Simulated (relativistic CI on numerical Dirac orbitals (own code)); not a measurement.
# Sg XIV: computed level list

These numbers are calculated, not measured: Dirac-Coulomb-Breit CI, orbitals from a KLI potential per configuration, model QED (radiative potential, 1s self-energy scaled to tabulated hydrogen-like ionisation energies), unscaled Slater integrals (own radial code, finite nucleus).

Configuration list (outside the closed core [Xe] 4f14 5d10 6p6): 5f7 6s2, 5f9, 5f8 6s, 5f6 6s2 7s, 5f5 6s2 7s2, 5f7 7s2. Levels of other configurations are missing.

The lowest level is 5f7 6s2 8S°_7/2, with 44 % of that term; Hund's rules for 5f7 6s2 give 8S° with J = 7/2, in agreement.

```tsv
No.	Configuration	Term	J	E (eV)	%	Landé g	Lifetime (s)
1	5f7 6s2	8S°	7/2	0.0000	44	1.741	
2	5f7 6s2	8S°	7/2	3.2111	21	1.177	1.80e-03
3	5f7 6s2	6P°	5/2	5.2808	25	1.443	7.46e-04
4	5f7 6s2	4H°	9/2	5.6155	23	1.106	2.38e-03
5	5f7 6s2	6I°	7/2	5.8619	23	1.089	1.31e-03
6	5f7 6s2	6I°	17/2	6.3485	34	1.159	
7	5f7 6s2	6P°	3/2	6.4414	40	1.955	3.07e-02
8	5f7 6s2	6I°	11/2	6.7529	35	1.088	3.74e-02
9	5f7 6s2	6I°	13/2	7.1261	36	1.119	9.59e-01
10	5f7 6s2	6I°	9/2	7.4032	20	1.179	3.69e-03
11	5f7 6s2	6I°	15/2	7.5369	49	1.173	3.99e-02
12	5f7 6s2	4D°	7/2	7.8223	26	1.311	9.98e-04
13	5f7 6s2	4G°	5/2	8.2999	20	1.054	1.26e-03
14	5f7 6s2	6G°	11/2	8.7105	29	1.224	1.59e-02
15	5f7 6s2	6D°	9/2	8.9901	22	1.221	1.90e-03
16	5f7 6s2	6I°	7/2	9.1689	21	1.072	9.17e-04
17	5f7 6s2	4D°	3/2	9.3336	27	0.757	3.66e-03
18	5f7 6s2	6P°	5/2	9.4132	36	1.435	6.33e-04
19	5f7 6s2	6I°	17/2	9.4282	32	1.044	1.89e-03
20	5f7 6s2	6H°	13/2	9.4890	23	1.149	9.13e-03
21	5f7 6s2	6D°	1/2	9.7290	77	2.868	1.60e-03
22	5f7 6s2	6I°	11/2	9.7336	28	1.122	1.90e-03
23	5f7 6s2	6D°	3/2	9.8877	30	1.631	9.43e-04
24	5f7 6s2	4F°	7/2	10.0469	21	1.071	2.09e-03
25	5f7 6s2	6I°	13/2	10.1006	32	1.156	3.20e-03
26	5f7 6s2	4D°	1/2	10.3853	49	-0.144	3.15e-03
27	5f7 6s2	6I°	15/2	10.7445	23	1.124	2.61e-03
28	5f7 6s2	4G°	9/2	10.7659	22	1.109	2.13e-03
29	5f7 6s2	4G°	9/2	10.9920	20	1.089	2.19e-03
30	5f7 6s2	4N°	19/2	11.0061	39	1.044	3.55e-03
31	5f7 6s2	4L°	13/2	11.1803	29	1.058	1.49e-03
32	5f7 6s2	6G°	7/2	11.2037	32	1.131	6.21e-04
33	5f7 6s2	4N°	23/2	11.2220	46	1.067	
34	5f7 6s2	6G°	5/2	11.4137	26	0.794	2.13e-03
35	5f7 6s2	4K°	11/2	11.4777	29	1.040	9.81e-04
36	5f7 6s2	4L°	15/2	11.7307	45	1.031	1.32e-03
37	5f7 6s2	6H°	5/2	11.8390	17	1.035	1.44e-03
38	5f7 6s2	4N°	21/2	11.8532	50	1.054	1.45e-01
39	5f7 6s2	2P°	3/2	11.9294	23	1.442	8.14e-04
40	5f7 6s2	4H°	11/2	11.9679	33	1.108	1.56e-03
41	5f7 6s2	2G°	7/2	12.0141	18	1.171	4.09e-04
42	5f7 6s2	6G°	9/2	12.1049	21	1.057	1.06e-03
43	5f7 6s2	6F°	5/2	12.3462	20	1.030	1.26e-03
44	5f7 6s2	6F°	3/2	12.4234	40	0.796	1.37e-03
45	5f7 6s2	2I°	11/2	12.5746	22	1.052	1.59e-03
46	5f7 6s2	4G°	7/2	12.5858	25	1.001	1.11e-03
47	5f7 6s2	6H°	15/2	12.7590	28	1.104	1.85e-03
48	5f7 6s2	4L°	17/2	12.7866	33	1.040	2.11e-03
49	5f7 6s2	4K°	15/2	12.9106	33	1.098	2.16e-03
50	5f7 6s2	4I°	13/2	12.9271	24	1.077	2.76e-03
51	5f7 6s2	6F°	9/2	12.9508	20	1.173	8.57e-04
52	5f7 6s2	6G°	7/2	13.0638	22	1.028	1.79e-03
53	5f7 6s2	4I°	9/2	13.1225	20	1.007	1.31e-03
54	5f7 6s2	4H°	11/2	13.1699	27	1.096	1.44e-03
55	5f7 6s2	4L°	19/2	13.2741	33	1.065	1.47e-02
56	5f7 6s2	4I°	13/2	13.3210	40	1.068	5.32e-03
57	5f7 6s2	4D°	3/2	13.3376	51	1.052	9.28e-04
58	5f7 6s2	4G°	9/2	13.3734	30	1.074	1.37e-03
59	5f7 6s2	4D°	1/2	13.3935	80	0.150	4.78e-03
60	5f7 6s2	4L°	17/2	13.4242	26	1.055	1.94e-03
61	5f7 6s2	4L°	13/2	13.4321	18	1.045	1.82e-03
62	5f7 6s2	4G°	7/2	13.5888	21	1.078	7.54e-04
63	5f7 6s2	2F°	5/2	13.7031	26	0.915	7.35e-04
64	5f7 6s2	4G°	11/2	13.7716	29	1.143	9.18e-04
65	5f7 6s2	4G°	5/2	13.9602	39	1.005	5.19e-04
66	5f7 6s2	4K°	11/2	14.1288	23	1.072	1.15e-03
67	5f7 6s2	4G°	7/2	14.2064	33	0.985	1.12e-03
68	5f7 6s2	2L°	17/2	14.2277	27	1.059	1.03e-03
69	5f7 6s2	4L°	19/2	14.2766	42	1.064	2.80e-03
70	5f7 6s2	4D°	5/2	14.3604	42	1.288	1.58e-03
```

Energies count from the lowest computed level; ° marks odd parity; lifetimes are radiative, by E1, M1, E2, M2 decay to levels of this space only; some are left blank where a channel outside the calculation adds to the decay or the decay crosses a small, uncertain gap.

The mean weight of the leading LS term, summed over parents, in these 70 levels is 31 %, and that of the leading jj configuration (from the same eigenvectors) 65 %, so jj coupling describes them better and the LS labels are nominal.

At this charge energies of transitions that change n are usually good to better than 1 %, and those within a shell (Δn = 0) to a few per cent. Terms inside the open d or f shell come out 10 to 20 % too wide with unscaled integrals. Levels and lines within the n = 5 or 6 shells can be off by up to 10 % or somewhat more, and those that change n by about 2 %, since core polarisation is missing.

LS names give the leading component of a level, which can be under half, so a name can repeat, a term be missing and a line seem to break the LS rules.

Run time: the calculation behind this took 1.5 s (wall time) on one thread (processor not recorded).
